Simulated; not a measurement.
Results of a calculation; reference values are marked as such.
Fl, configuration [Rn] 5f14 6d10 7s2 7p2 (a chosen configuration; the ground configuration is not known).

Level of theory: scalar-relativistic Kohn-Sham, Wu-Cohen GGA, spin-polarised, spherical densities, point nucleus; open shells are filled with parallel spins first (spin-orbit coupling, left out, can overturn this in heavy ions) (a radial shooting solver on a logarithmic mesh with Libxc functionals).

Energy parts (eV):
| part | energy |
|---|---|
| total | -1345133.20 |
| kinetic | 1856245.82 |
| electron-nucleus | -3656102.55 |
| Hartree | 473945.27 |
| exchange-correlation | -19221.74 |

Orbitals (lengths in bohr, moments of r in powers of bohr; <r^-3> diverges for s and p1/2; r(max) is where P^2 peaks):
orbital,occ.,eigenvalue (eV),<r>,<r^-3>,<1/r>,r(max)
1s up,1,-203898.9,0.009355,-,203.5,0.004911
1s down,1,-203898.9,0.009355,-,203.5,0.004911
2s up,1,-41922.23,0.03943,-,47.73,0.03273
2s down,1,-41922.22,0.03943,-,47.73,0.03273
2p up,3,-30722.31,0.04060,127200,32.16,0.03108
2p down,3,-30722.31,0.04060,127200,32.16,0.03108
3s up,1,-11276.41,0.1035,-,16.76,0.09545
3s down,1,-11276.40,0.1035,-,16.76,0.09545
3p up,3,-8305.068,0.1145,33770,12.60,0.1054
3p down,3,-8305.062,0.1145,33770,12.60,0.1054
3d up,5,-6637.429,0.1060,2865,11.29,0.08759
3d down,5,-6637.425,0.1060,2865,11.29,0.08759
4s up,1,-3251.577,0.2209,-,7.269,0.2121
4s down,1,-3251.570,0.2209,-,7.269,0.2121
4p up,3,-2294.624,0.2511,9884,5.740,0.2407
4p down,3,-2294.616,0.2511,9884,5.740,0.2407
4d up,5,-1660.830,0.2596,792.6,5.121,0.2437
4d down,5,-1660.822,0.2596,792.6,5.121,0.2437
4f up,7,-1081.347,0.2459,186.0,4.754,0.2049
4f down,7,-1081.340,0.2459,186.0,4.754,0.2049
5s up,1,-860.9061,0.4346,-,3.438,0.4219
5s down,1,-860.8927,0.4346,-,3.438,0.4219
5p up,3,-541.9226,0.5084,2865,2.750,0.4889
5p down,3,-541.9101,0.5084,2865,2.750,0.4889
5d up,5,-309.5198,0.5721,204.2,2.351,0.5371
5d down,5,-309.5033,0.5721,204.2,2.351,0.5371
6s up,1,-164.8379,0.8771,-,1.578,0.8295
6s down,1,-164.8021,0.8771,-,1.578,0.8295
5f up,7,-98.0681,0.6728,35.81,1.924,0.5884
5f down,7,-98.0453,0.6728,35.81,1.925,0.5884
6p up,3,-77.2909,1.106,599.6,1.195,1.015
6p down,3,-77.2588,1.105,599.8,1.196,1.016
6d up,5,-17.0604,1.555,25.89,0.8342,1.296
6d down,5,-16.8343,1.539,26.35,0.8412,1.294
7s up,1,-16.0598,2.163,-,0.5928,1.878
7s down,1,-15.3498,2.128,-,0.6035,1.862
7p up,2,-3.6538,3.538,40.74,0.3535,2.854

The highest occupied level is 7p up at -3.654 eV. The density falls to 0.001 e/bohr^3 at r = 4.82 bohr.

The calculation behind this took 0.6 s of wall time on one thread of Arm Neoverse N1. The host was shared with other jobs.
